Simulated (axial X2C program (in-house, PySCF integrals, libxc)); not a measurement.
**Worked dissociation energy of PAt: PBE, 2c**

All values were computed with an in-house relativistic program for diatomic molecules. Two-component (2c) means X2C with spin–orbit coupling and atomic mean-field two-electron Coulomb and Gaunt terms. Basis: At dyall-cv3z [12s14p10d5f1g], P dyall-v3z [8s7p2d1f] (cores contracted in-house); Gaussian nuclei, density fitting, unrestricted open shells. Masses: At 209.987 u, P 30.974 u.

Molecular state: Ω = 1 (⟨Sz⟩ = 0.99, ⟨Lz⟩ = 0.01 at PBE).

```
E(At) (2M_J = 3) : -22885.095141 hartree
E(P) (2M_J = 3)  : -341.893751 hartree
E(PAt) at Re     : -23227.059608 hartree
ωe               : 308.0 cm⁻¹
ωexe             : 1.15 cm⁻¹
```

Problem. Work out De and D0.

Solution. De = -22885.095141 + (-341.893751) − (-23227.059608) = 0.07072 hartree = 1.924 eV. The zero-point energy is ωe/2 − ωexe/4 = 154 cm⁻¹ = 0.019 eV, so D0 = 1.905 eV.

The state is a single determinant with fixed occupations, the lowest that a limited PBE0 search found. Dissociation energies refer to the lowest single-determinant-based atoms at the same level and basis. Density functionals use the spin component along the axis (collinear). PBE0 can misorder states that lie within some tenths of an eV, so this need not be the ground state of the molecule. The nearest other 2c determinant of the search, Ω = 0, lies 0.54 eV up at the distance of the search. Without a current term, density functionals place determinants with orbital angular momentum somewhat too high. With several unpaired electrons one determinant need not be a pure state. Open-shell Ω = 0 determinants with evenly filled partner blocks cannot be reached by this program, so the Ω shown need not be the lowest component. This is the Ω = 1 component of a π² triplet; the 0⁺ component is not one determinant and can lie lowest.

Each atomic determinant is the lowest at this level and need not be a pure J level. Totals compare only within one Hamiltonian and basis.

The run behind this (2 atoms in its input) took 8.2 s of wall time on one thread of Intel Xeon at 2.6 GHz (Ice Lake). The host was shared, so the time is rough.
